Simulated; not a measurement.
A set of 12 reactions (redistribution), with CCSD(T)/CBS values in kJ/mol:

```json
{"reaction": "`[NH2][AlH][CH]1CC1` + `BO` → `[NH2][AlH][OH]` + `BC1CC1`", "ΔE": "-23.7"}
{"reaction": "`F[SiH2][AlH2]` + `B[SiH2]N[SiH3]` → `B[SiH2]N[SiH2]F` + `[AlH2][SiH3]`", "ΔE": "-37.2"}
{"reaction": "`C[CH](C)[AlH][SH]` + `C[O][GeH]([OH])[F]` → `C[CH](C)[AlH][OH]` + `C[O][GeH]([F])[SH]`", "ΔE": "-22.2"}
{"reaction": "`O[SiH2][SiH](O)[SiH3]` + `[Cl][Sb]([Cl])[Cl]` → `O[SiH2][SiH](O)Cl` + `[SiH3][Sb]([Cl])[Cl]`", "ΔE": "-54.7"}
{"reaction": "`F[SiH2][AlH2]` + `FB(F)[SiH3]` → `F[B]([AlH2])[SiH3]` + `F[SiH2]F`", "ΔE": "40.6"}
{"reaction": "`N[Si@H](Cl)[Si@@H](N)F` + `C[N]=[Nb]([CH3])([NH2])[F]` → `N[Si@H](F)[Si@@H](N)F` + `C[N]=[Nb]([CH3])([NH2])[Cl]`", "ΔE": "-43.9"}
{"reaction": "`CCO[SiH2]N` + `C[SiH](Cl)CN` → `CCO[SiH2]Cl` + `C[SiH](N)CN`", "ΔE": "10.8"}
{"reaction": "`O[SiH](P)S` + `C[SiH](C)[NH][AlH2]` → `C[SiH](C)NP` + `O[SiH]([AlH2])S`", "ΔE": "146.9"}
{"reaction": "`[NH2][Al]([OH])[SiH3]` + `FC[SiH2][SnH3]` → `[OH][Al]([SiH3])[SnH3]` + `N[SiH2]CF`", "ΔE": "28.3"}
{"reaction": "`C[CH](C)[Sn][CH](C)C` + `F[SiH](F)Cl` → `C[CH](C)[Sn][Cl]` + `CC(C)[SiH](F)F`", "ΔE": "-77.8"}
{"reaction": "`[NH2][GaH][SiH2][SiH3]` + `NC#C[SiH3]` → `NC#C[SiH2][SiH3]` + `[NH2][GaH][SiH3]`", "ΔE": "8.5"}
{"reaction": "`C=C[SiH2][AsH2]` + `[AlH2][S][SiH3]` → `[SiH3][AsH2]` + `C=C[SiH2][S][AlH2]`", "ΔE": "-4.7"}
```

Isolated molecules relaxed with PBE0-D4/def2-TZVP; ΔE leaves out vibrations. CCSD(T)/CBS adds triple-zeta CCSD(T) − MP2 to the extrapolated MP2 energy (def2 sets, frozen cores). This one scheme is used for every species. DFT in def2-TZVPP. B3LYP here is the variant with VWN-RPA as its local correlation; programs differ in this. def2 core potentials past Kr. For As, Ga, Ge, Nb, Sb, Sn outer-core shells are correlated without core-valence functions, which leaves a few kJ/mol of doubt a bond. Scalar relativity is left out up to krypton. Each species was taken in one conformer, which may not be the lowest. Close contacts that the SMILES don't draw, and that count in the energies: S···Al 2.49 Å in `O[SiH]([AlH2])S`.

Question: Give the mean, mean absolute and largest difference (level minus CCSD(T)/CBS, kJ/mol) for: PBE-D4, r2SCAN-D4, PBE0-D4, B3LYP-D4, ωB97X-V, ωB97M-V, B2PLYP, PBE0, B3LYP, SCS-MP2/def2-TZVPP, CCSD/def2-TZVPP, HF/def2-QZVPP, SCS-MP2/def2-QZVPP, HF/CBS(def2). (Estimate.)

Answer: the program gave:
```csv
level,mean,mean absolute,largest
PBE-D4,1.1,7.7,-21.3
r2SCAN-D4,0.1,4.4,10.1
PBE0-D4,0.4,5.5,-15.4
B3LYP-D4,0.1,4.4,-11.9
ωB97X-V,0.3,3.7,12.0
ωB97M-V,-0.8,3.7,10.1
B2PLYP,-0.1,2.4,-8.8
PBE0,0.4,5.5,-14.2
B3LYP,0.3,5.3,-17.1
SCS-MP2/def2-TZVPP,-0.2,2.4,-8.5
CCSD/def2-TZVPP,0.5,1.6,-4.6
HF/def2-QZVPP,0.1,8.2,24.4
SCS-MP2/def2-QZVPP,-0.4,2.6,-8.3
HF/CBS(def2),0.1,8.2,24.5
```

The largest T1 diagnostic in the set is 0.019, for `C[N]=[Nb]([CH3])([NH2])[F]` (customary mark 0.02).

CCSD(T)/CBS is a level of theory with its own doubt, and the functionals carry their triple-zeta basis error, so these figures describe this set and don't rank the functionals.

Wall-clock times of runs on species here (4 to 21 atoms): PBE-D4/def2-TZVPP single point (47 runs), 0.55 to 27 s each on 2 to 8 threads, plus one NVIDIA H100 GPU for 7 of the runs; B3LYP-D4/def2-TZVPP single point (47 runs), 0.75 to 21 s each on 2 to 8 threads, plus one NVIDIA H100 GPU for 7 of the runs; wB97X-V/def2-TZVPP single point (47 runs), 1.4 to 20 s each on 2 to 8 threads, plus one NVIDIA H100 GPU for 7 of the runs; wB97M-V/def2-TZVPP single point (47 runs), 2 to 27 s each on 2 to 8 threads, plus one NVIDIA H100 GPU for 7 of the runs; PBE0-D4/def2-TZVP relaxation (47 runs), 2.6 s to 4.8 min each on 2 to 8 threads, plus one NVIDIA H100 GPU for 9 of the runs; PBE0-D4/def2-TZVP vibrational analysis (29 runs), 4.1 s to 7 min each on 2 to 8 threads, plus one NVIDIA H100 GPU for 3 of the runs. They ran on various AMD EPYC, Arm Neoverse and Intel Xeon processors (where recorded). Some hosts and some GPUs were shared with other jobs. The program was a development build.
